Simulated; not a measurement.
Values are calculated unless marked as measured or tabulated.
Neutral tennessine, 117 electrons, occupied as [Rn] 5f14 6d10 7s2 7p4 7d1 (a chosen configuration; the ground configuration is not known). Code: a radial shooting solver on a logarithmic mesh with Libxc functionals. Model: scalar-relativistic Kohn-Sham, r2SCAN, spin-polarised, spherical densities, finite nucleus; open shells are filled with parallel spins first (spin-orbit coupling, left out, can overturn this in heavy ions); meta-GGA in the generalised Kohn-Sham scheme; Fermi nuclear charge, rms radius 6.13 fm (estimated from 0.836 A^(1/3) + 0.57 fm).

Normalised radial functions P(r) = r R(r), r in bohr:

| r | 6d down | 7p down | 7d up |
|---|---|---|---|
| 0.0007287 | 0.0000 | 0.0018 | 0.0000 |
| 0.000869 | 0.0000 | 0.0023 | 0.0000 |
| 0.001036 | 0.0000 | 0.0030 | 0.0000 |
| 0.001236 | 0.0001 | 0.0039 | 0.0000 |
| 0.001473 | 0.0001 | 0.0050 | 0.0000 |
| 0.001757 | 0.0002 | 0.0065 | 0.0000 |
| 0.002095 | 0.0003 | 0.0084 | 0.0000 |
| 0.002498 | 0.0005 | 0.0108 | 0.0001 |
| 0.002979 | 0.0007 | 0.0138 | 0.0001 |
| 0.003552 | 0.0011 | 0.0176 | 0.0002 |
| 0.004236 | 0.0018 | 0.0224 | 0.0002 |
| 0.005051 | 0.0027 | 0.0282 | 0.0004 |
| 0.006023 | 0.0042 | 0.0352 | 0.0006 |
| 0.007182 | 0.0065 | 0.0435 | 0.0009 |
| 0.008564 | 0.0100 | 0.0529 | 0.0013 |
| 0.01021 | 0.0152 | 0.0632 | 0.0020 |
| 0.01218 | 0.0229 | 0.0737 | 0.0030 |
| 0.01452 | 0.0340 | 0.0834 | 0.0045 |
| 0.01731 | 0.0497 | 0.0904 | 0.0066 |
| 0.02065 | 0.0713 | 0.0927 | 0.0095 |
| 0.02462 | 0.0997 | 0.0874 | 0.0133 |
| 0.02936 | 0.1354 | 0.0718 | 0.0180 |
| 0.03501 | 0.1771 | 0.0441 | 0.0235 |
| 0.04174 | 0.2207 | 0.0045 | 0.0293 |
| 0.04978 | 0.2587 | -0.0428 | 0.0344 |
| 0.05936 | 0.2789 | -0.0887 | 0.0370 |
| 0.07078 | 0.2659 | -0.1193 | 0.0353 |
| 0.0844 | 0.2050 | -0.1194 | 0.0271 |
| 0.1006 | 0.0896 | -0.0785 | 0.0118 |
| 0.12 | -0.0694 | -0.0002 | -0.0094 |
| 0.1431 | -0.2365 | 0.0924 | -0.0316 |
| 0.1706 | -0.3538 | 0.1586 | -0.0470 |
| 0.2035 | -0.3587 | 0.1567 | -0.0474 |
| 0.2426 | -0.2165 | 0.0698 | -0.0281 |
| 0.2893 | 0.0478 | -0.0730 | 0.0073 |
| 0.345 | 0.3400 | -0.1996 | 0.0459 |
| 0.4114 | 0.5256 | -0.2288 | 0.0696 |
| 0.4906 | 0.4940 | -0.1232 | 0.0633 |
| 0.585 | 0.2243 | 0.0777 | 0.0249 |
| 0.6975 | -0.1979 | 0.2727 | -0.0328 |
| 0.8318 | -0.6258 | 0.3549 | -0.0874 |
| 0.9918 | -0.9221 | 0.2702 | -0.1175 |
| 1.183 | -1.0186 | 0.0420 | -0.1109 |
| 1.41 | -0.9296 | -0.2486 | -0.0680 |
| 1.682 | -0.7259 | -0.5063 | 0.0015 |
| 2.005 | -0.4915 | -0.6638 | 0.0838 |
| 2.391 | -0.2891 | -0.7003 | 0.1649 |
| 2.851 | -0.1464 | -0.6338 | 0.2342 |
| 3.4 | -0.0631 | -0.5026 | 0.2842 |
| 4.054 | -0.0230 | -0.3502 | 0.3150 |
| 4.835 | -0.0067 | -0.2129 | 0.3359 |
| 5.765 | -0.0015 | -0.1115 | 0.3445 |
| 6.874 | -0.0002 | -0.0494 | 0.3384 |
| 8.197 | 0.0000 | -0.0180 | 0.3161 |
| 9.775 | 0.0000 | -0.0052 | 0.2766 |
| 11.66 | 0.0000 | -0.0011 | 0.2216 |
| 13.9 | 0.0000 | -0.0002 | 0.1578 |
| 16.57 | 0.0000 | 0.0000 | 0.0970 |
| 19.76 | 0.0000 | 0.0000 | 0.0502 |
| 23.57 | 0.0000 | 0.0000 | 0.0216 |
| 28.1 | 0.0000 | 0.0000 | 0.0076 |

6d down: eigenvalue -36.173 eV, 3 radial nodes at r = 0.112, 0.281, 0.645 bohr, <r> = 1.34 bohr, 90 % of the charge inside 1.95 bohr. 7p down: eigenvalue -8.479 eV, 5 radial nodes at r = 0.0425, 0.120, 0.265, 0.549, 1.21 bohr, <r> = 2.72 bohr, 90 % of the charge inside 4.00 bohr. 7d up: eigenvalue -0.676 eV, 4 radial nodes at r = 0.111, 0.280, 0.633, 1.68 bohr, <r> = 7.85 bohr, 90 % of the charge inside 12.8 bohr.

Cost: the run behind this took 0.38 s of wall time on one thread (processor not recorded).
